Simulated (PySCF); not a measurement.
**Dipole polarisabilities along group 16, charge +2**

Calculated with PySCF 2.14 for the ground configurations, without spin-orbit coupling: coupled response for Hartree-Fock and DFT. Mean α in bohr³, C₆ of like pairs in atomic units.

```csv
species,α UHF,α PBE,α PBE0,C₆ UHF,C₆ PBE,C₆ PBE0
"O²⁺ [He] 2s2 2p2 (aug-cc-pVQZ with one added diffuse shell each of s, p, d, f, g type, non-relativistic)",1.803,1.748,1.747,2.358,2.341,2.326
"S²⁺ [Ne] 3s2 3p2 (aug-cc-pV(Q+d)Z with one added diffuse shell each of s, p, d, f, g type, non-relativistic)",7.506,7.309,7.322,27.36,26.45,26.52
"Se²⁺ [Ar] 3d10 4s2 4p2 (aug-cc-pVQZ-PP with one added diffuse shell each of s, p, d, f, g type with ECP10MDF, ECP)",9.574,9.353,9.353,44.51,43.22,43.23
"Te²⁺ [Kr] 4d10 5s2 5p2 (aug-cc-pVQZ-PP with one added diffuse shell each of s, p, d, f, g type with ECP28MDF, ECP)",15.51,14.88,14.93,102.1,97.11,97.52
"Po²⁺ [Xe] 4f14 5d10 6s2 6p2 (aug-cc-pVQZ-PP with one added diffuse shell each of s, p, d, f, g type with ECP60MDF, ECP)",16.75,16.50,16.41,130.6,127.7,127.1
```
